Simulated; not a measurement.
Reactions of `[SeH][SiH2]Br`.

Calculated with an electronic-structure code (gas phase, PBE0-D4/def2-TZVP geometries, no zero-point term in ΔE). CCSD(T)/CBS is the MP2 limit (def2-TZVPP, def2-QZVPP) plus CCSD(T) − MP2 in def2-TZVPP, frozen cores. This one scheme is used for every species. DFT in def2-TZVPP. B3LYP here is the variant with VWN-RPA as its local correlation; programs differ in this. def2 core potentials past Kr. For Br, Ge, Se, Sn outer-core shells are correlated without core-valence functions, which leaves a few kJ/mol of doubt a bond. Scalar relativity is left out up to krypton. One conformer a species, not always the lowest.

```
                                                                                reaction  CCSD(T)/CBS(def2) (kJ/mol)
`[SeH][SiH2]Br` + `[SeH][SiH]([SeH])[SeH]` → `[SeH][Si]([SeH])([SeH])[SeH]` + `[SiH3]Br`                          -2
            `[SeH][SiH2]Br` + `[SeH][SiH2][SeH]` → `[SeH][SiH]([SeH])[SeH]` + `[SiH3]Br`                          -3
                       `[SeH][SiH2]Br` + `[CH3][SnH3]` → `[CH3][SnH2][SeH]` + `[SiH3]Br`                         -24
              `[SeH][SiH2]Br` + `[CH3][GeH2][Cl]` → `[CH3][GeH]([Cl])[SeH]` + `[SiH3]Br`                          -1
                                     `[SeH][SiH2]Br` + SiH₄ → `[SiH3][SeH]` + `[SiH3]Br`                           6
                         `[SeH][SiH2]Br` + `[CH3][AlH2]` → `[CH3][AlH][SiH2][SeH]` + HBr                           ?
                                           `[SeH][SiH2]Br` + HCl → `Cl[SiH2][SeH]` + HBr                           4
                             `[SeH][SiH2]Br` + `C=C(C)O` → `C/C(O)=C\[SeH]` + `[SiH3]Br`                           ?
```

Q: Fill in the missing values. (Estimate.)

A: The calculation gave: `[SeH][SiH2]Br` + `[CH3][AlH2]` → `[CH3][AlH][SiH2][SeH]` + HBr: +85.4 kJ/mol; `[SeH][SiH2]Br` + `C=C(C)O` → `C/C(O)=C\[SeH]` + `[SiH3]Br`: +114.9 kJ/mol.

Largest T1 diagnostic: 0.012, for `[CH3][SnH3]`.

Wall-clock times of runs on species here (2 to 11 atoms): PBE0-D4/def2-TZVPP single point (18 runs), 0.2 to 8 s each on 2 to 4 threads, plus one NVIDIA H100 GPU for one of the runs; PBE0-D4/def2-TZVP vibrational analysis (16 runs), 1.5 s to 2.9 min each on 2 to 4 threads, plus one NVIDIA H100 GPU for one of the runs. They ran on various AMD EPYC and Arm Neoverse processors (where recorded). Some hosts and some GPUs were shared, and the program was a development build.
